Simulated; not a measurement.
Calculated with an electronic-structure code (gas phase, PBE0-D4/def2-TZVP geometries, no zero-point term in ΔE). CCSD(T)/CBS adds triple-zeta CCSD(T) − MP2 to the extrapolated MP2 energy (def2 sets, frozen cores). This one scheme is used for every species. Functionals use def2-TZVPP. B3LYP here is the variant with VWN-RPA as its local correlation; programs differ in this. Each species was taken in one conformer, which may not be the lowest.

`N[SiH](F)OCF` + `N[SiH2]N` → `N[SiH2]N[SiH](N)F` + `OCF`  (ligand exchange at the Si–O bond)

Question: Is it downhill or uphill in electronic energy at CCSD(T)/CBS, and by how much? (An estimate is asked.)

Answer: The calculation gave: Uphill: ΔE = +25.3 kJ/mol.

Question: What do these levels give: PBE-D4, r2SCAN-D4, B3LYP, MP2/def2-TZVPP, SCS-MP2/def2-TZVPP, CCSD/def2-TZVPP, CCSD(T)/def2-TZVPP, HF/def2-QZVPP, SCS-MP2/def2-QZVPP, HF/CBS(def2), MP2/CBS(def2), CCSD/CBS(def2)? (An estimate is asked.)

Answer: The calculation gave: PBE-D4 17.4, r2SCAN-D4 25.4, B3LYP 32.5, MP2/def2-TZVPP 23.6, SCS-MP2/def2-TZVPP 27.1, CCSD/def2-TZVPP 26.8, CCSD(T)/def2-TZVPP 24.0, HF/def2-QZVPP 42.1, SCS-MP2/def2-QZVPP 28.2, HF/CBS(def2) 42.3, MP2/CBS(def2) 24.8, CCSD/CBS(def2) 28.1 kJ/mol.

Largest T1 diagnostic among the species: 0.011.

In def2-TZVPP, CCSD(T) changes the Hartree–Fock value by −16.8 kJ/mol (the triples alone add −2.8 kJ/mol) and MP2 changes it by −17.2 kJ/mol. The D4 term adds −8.5 kJ/mol with B3LYP and −4.9 kJ/mol with PBE0; it sums over pairs of atoms, weighted by their polarisabilities, and B3LYP, whose exchange is more repulsive, gets the larger term.

Wall times of runs on species here (6 to 14 atoms): PBE-D4/def2-TZVPP single point (4 runs), 0.85 to 2.6 s each on 2 to 4 threads, plus one NVIDIA H100 GPU for one of the runs; PBE0-D4/def2-TZVP vibrational analysis (2 runs), 24 to 53 s each on 2 threads. They ran on AMD EPYC 7R13 or Arm Neoverse V2 (where recorded). Some hosts and some GPUs were shared with other jobs. The program was a development build.
